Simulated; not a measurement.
Abridged output of a molecular run:

```
Functional definition: HF
2459 factors; integrals over basis functions are off by at most 1.5e-3 eV
mean field evaluation 1: about -22578.8113 eV, gradient 6.9e1 eV
mean field evaluation 2: about -22579.1814 eV, gradient 6.9e1 eV
mean field evaluation 4: about -22589.7055 eV, gradient 8.2e0 eV
mean field evaluation 8: about -22589.9429 eV, gradient 7.6e-1 eV
mean field evaluation 16: about -22589.9473 eV, gradient 4.5e-6 eV
mean field -22589.94726671 eV, -830.1652500353 hartree, gradient 4.5e-6 eV, S^2 0.000000; 0 other end points of the search recorded, 0 dependent functions left out; unrestricted orbitals would lower it
15 core orbitals not correlated: weight in the atoms' cores, before any rotation towards them, 1.000 or more for the frozen orbitals, at most 0.000 for the correlated occupied ones
reference -22589.94726671 eV, -830.1652500353 hartree; 40, 40 occupied and 190, 190 virtual orbitals, 2459 factors
second order -59.65187565 eV of doubles, -0.00000000 eV of singles
cycle   1  -59.36679623 eV  change    2.9e-1 eV  update   1.9e-1
cycle   2  -60.90282294 eV  change    -1.5e0 eV  update   5.9e-2
cycle   3  -61.30944748 eV  change   -4.1e-1 eV  update   3.0e-2
cycle   4  -61.29898980 eV  change    1.0e-2 eV  update   8.0e-3
cycle   5  -61.29571378 eV  change    3.3e-3 eV  update   3.8e-3
cycle   6  -61.29840774 eV  change   -2.7e-3 eV  update   1.2e-3
cycle   7  -61.29796268 eV  change    4.5e-4 eV  update   5.7e-4
cycle   8  -61.29758666 eV  change    3.8e-4 eV  update   2.1e-4
cycle   9  -61.29767166 eV  change   -8.5e-5 eV  update   9.1e-5
cycle  10  -61.29773730 eV  change   -6.6e-5 eV  update   3.4e-5
perturbative correction -2.15833353 eV, -0.0793172941 hartree
Total energy: -22653.40333754 eV, -832.4972176262 hartree
```

Its atoms:

Cartesian coordinates in Å:
```
O -1.645 0.370 1.075
C -0.727 -0.109 0.454
C -0.078 -1.405 0.928
C -0.702 -1.853 2.220
O -1.593 -2.641 2.304
C -0.070 -1.274 3.510
F 1.040 -1.983 3.778
F 0.300 -0.001 3.355
F -0.882 -1.360 4.543
C -0.200 0.518 -0.783
C 0.833 -0.046 -1.528
C 1.283 0.579 -2.680
C 0.706 1.771 -3.091
C -0.324 2.339 -2.352
C -0.776 1.715 -1.204
H 0.999 -1.259 1.041
H -0.245 -2.186 0.182
H 1.290 -0.978 -1.219
H 2.085 0.135 -3.257
H 1.060 2.260 -3.991
H -0.774 3.271 -2.674
H -1.579 2.137 -0.611
```

Question: Which basis set was used?
A. def2-SVPD
B. def2-TZVPPD
C. def2-SVP
D. cc-pV(T+d)Z

Answer: C. It gives 245 functions.

Question: Write the keys of the input that set method, charge and spin (a neutral closed shell needs none for the last two).

Answer: 
```yaml
correlation: {method: ccsd_t}
```

Wall-clock times of runs on this molecule (22 atoms): CCSD(T)/def2-SVP single point, 5.5 s; CCSD(T)/def2-TZVPP single point, 80 s. They ran on one NVIDIA H100 GPU, with 11 threads of AMD EPYC 7R13. The hosts were shared with other jobs. The program was a development build.
